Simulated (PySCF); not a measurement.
Order these species by their calculated properties.

All species are isolated and taken at one optimised geometry, non-relativistic unless stated; the electronic structure was computed with PySCF and density fitting.

Dipoles, sizes and rotational constants follow the conformer. The torsions of the flexible species, by atom-mapped SMILES:
- `[CH2:1]=[CH:2][C:3]1=[C:4]([F:5])[O:6][CH:7]=[CH:8][O:9]1`: C1–C2–C3–C4 180°
- `[CH2:1]=[CH:2][c:3]1[cH:4][n:5][n:6][c:7]([O:8][CH3:9])[n:10]1`: C1–C2–C3–C4 180°, N6–C7–O8–C9 180°
- `[CH3:1][CH2:2][C@@H:3]([CH3:4])[C@@H:5]([Cl:6])[CH:7]([CH3:8])[CH3:9]`: C1–C2–C3–C4 64°, C2–C3–C5–Cl6 -62°, C3–C5–C7–C8 173°
- `[CH3:1][N:2]([CH3:3])[CH2:4][PH:5][C:6]([CH3:7])([CH3:8])[CH3:9]`: C1–N2–C4–P5 -160°, N2–C4–P5–C6 169°, C4–P5–C6–C7 -45°
- `[CH2:1]=[CH:2][c:3]1[cH:4][c:5]([F:6])[c:7]([C:8]([F:9])([F:10])[F:11])[pH:12]1`: C1–C2–C3–C4 -174°, C5–C7–C8–F9 65°
- `[CH2:1]=[CH:2][c:3]1[n:4][nH:5][n:6][c:7]1[C:8]([CH3:9])=[O:10]`: C1–C2–C3–N4 0°, N6–C7–C8–C9 0°
- `[CH3:1][c:2]1[cH:3][cH:4][cH:5][cH:6][c:7]1[N:8]([CH3:9])[CH3:10]`: C6–C7–N8–C9 109°
- `[CH3:1][S:2][CH2:3][CH2:4][CH2:5][C:6]([CH3:7])([CH3:8])[CH3:9]`: C1–S2–C3–C4 -72°, S2–C3–C4–C5 -177°, C3–C4–C5–C6 -179°, C4–C5–C6–C7 61°
- `[CH3:1][CH2:2][C@@H:3]([CH3:4])[S:5][C@@H:6]([CH3:7])[CH2:8][CH3:9]`: C1–C2–C3–C4 -57°, C2–C3–S5–C6 84°, C3–S5–C6–C7 90°, S5–C6–C8–C9 68°
- `[CH3:1][Si:2]([CH3:3])([CH3:4])[n:5]1[n:6][n:7][cH:8][c:9]1[SiH3:10]`: C1–Si2–N5–N6 103°

The conformers of `N#C[C@@H]1C[C@@H]2CCCC[C@@H]21` and `N#C[C@@H]1[C@@H]2CCC[C@H]1CC2` aren't listed.

Task: Rank by HOMO–LUMO gap, highest first (PBE0/pcSseg-1 at GFN2-xTB geometries).
A. `C=Cc1cc(F)c(C(F)(F)F)[pH]1`
B. `CC(C)(C)PCN(C)C`
C. `N#C[C@@H]1C[C@@H]2CCCC[C@@H]21`
D. `C=CC1=C(F)OC=CO1`
E. `CC[C@@H](C)[C@@H](Cl)C(C)C`
F. `C=Cc1cnnc(OC)n1`

Result: E (9.20 eV), C (9.09 eV), B (6.96 eV), D (4.85 eV), A (4.54 eV), F (4.32 eV).

Task: Rank by dipole moment, highest first (PBE0/pcSseg-1 at GFN2-xTB geometries).
A. `C=Cc1cc(F)c(C(F)(F)F)[pH]1`
B. `Cc1ccccc1N(C)C`
C. `CN(C)CPC(C)(C)C`
D. `CC[C@@H](C)[C@@H](Cl)C(C)C`
E. `C=Cc1cnnc(OC)n1`
F. `C=Cc1n[nH]nc1C(C)=O`

Result: E (4.85 D), A (4.29 D), F (2.98 D), D (2.04 D), C (1.49 D), B (1.02 D).

Task: Rank by smallest rotational constant, lowest first (GFN2-xTB).
A. `O1C=COC(=C1F)C=C`
B. `CSCCCC(C)(C)C`
C. `C=Cc1cnnc(OC)n1`
D. `CN(C)CPC(C)(C)C`
E. `CC[C@@H](C)S[C@@H](C)CC`

Result: B (0.486 GHz), D (0.626 GHz), E (0.694 GHz), C (0.772 GHz), A (0.997 GHz).

Task: By how much do the two ends of that ranking differ?

Result: By 0.511 GHz, between `C=CC1=C(F)OC=CO1` and `CSCCCC(C)(C)C`.

Task: Rank by HOMO energy, highest first (PBE0/pcSseg-1 at GFN2-xTB geometries).
A. `N#C[C@@H]1[C@@H]2CCC[C@H]1CC2`
B. `CC[C@@H](C)[C@@H](Cl)C(C)C`
C. `C[Si](C)(C)n1nncc1[SiH3]`
D. `C=Cc1cc(F)c(C(F)(F)F)[pH]1`

Result: D (-6.98 eV), C (-7.51 eV), B (-8.09 eV), A (-8.67 eV).

Time and hardware: 12 timed runs behind this (PBE0/pcSseg-1 NMR shielding; inputs of 14 to 27 atoms) needed 23 s to 2 min of wall time each (median 59 s), on one thread of various Arm Neoverse and Intel Xeon processors (where recorded). Some hosts were shared with other jobs, which can slow a run.
